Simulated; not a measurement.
The numbers below are computed, except where a source is named.
Ag II, 46 electrons, occupied as [Kr] 4d10.

Code: a radial shooting solver on a logarithmic mesh with Libxc functionals. Model: scalar-relativistic Kohn-Sham, LDA (Slater exchange, VWN5 correlation), spin-polarised, spherical densities, finite nucleus; Fermi nuclear charge, rms radius 4.5454 fm.

Energy parts (eV):
| part | energy |
|---|---|
| total | -144512.793 |
| kinetic | 150084.970 |
| electron-nucleus | -349063.800 |
| Hartree | 58383.449 |
| exchange-correlation | -3917.412 |

Orbitals (lengths in bohr, moments of r in powers of bohr; r(max) is where P^2 peaks):
orbital  occ.  eigenvalue (eV)      <r^4>    <1/r>   r(max)      <r>
1s          2        -25305.98  4.466e-06    49.38  0.02018  0.03114
2s          2        -3733.833  0.0007942    11.22   0.1141   0.1351
2p          6        -3352.334  0.0005685    10.84  0.09115   0.1177
3s          2        -690.7278    0.03728    3.937   0.3331   0.3692
3p          6        -565.3976    0.03984    3.754   0.3261   0.3681
3d         10        -367.0678    0.03817    3.529   0.2735   0.3461
4s          2        -103.3661      1.347    1.517   0.8215   0.9117
4p          6         -66.9913      2.113    1.360   0.8757    1.001
4d         10         -15.9241      11.75   0.9804    1.037    1.389
4f          0          -0.8724     160100  0.06726    15.13    17.03
5s          0         -11.6182      121.7   0.4588    2.353    2.776
5p          0          -6.4125      371.1   0.3488    2.986    3.610
5d          0          -1.9087       8727   0.1628    6.232    7.778

The highest occupied level is 4d at -15.924 eV. The density falls to 0.001 e/bohr^3 at r = 3.59 bohr. The electron density at the nucleus is 1.487e+05 e/bohr^3 (large components only).

The run behind this needed 5.3 s (wall time) on one thread (processor not recorded).
